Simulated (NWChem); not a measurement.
```csv
,SMILES,formula,geometry optimised at
A,[CH3][Be][F],CH3BeF,PBE0/def2-SVP
B,[CH3][Be][I],CH3BeI,PBE0/def2-SVP
C,[OH][Sn][SH],"SnH2SO, singlet",PBE0/def2-SVP
D,[BeH][CH3],CH4Be,PBE0/def2-SVP
```

**Question.** Rank by lowest singlet excitation energy, lowest first, as NWChem gives it at B3LYP/def2-SVPD, TDA; def2 core potentials past Kr. Flexible species stand in one conformer each, which need not be the lowest.

**Answer.** C (3.95 eV), B (5.90 eV), D (6.41 eV), A (7.59 eV)
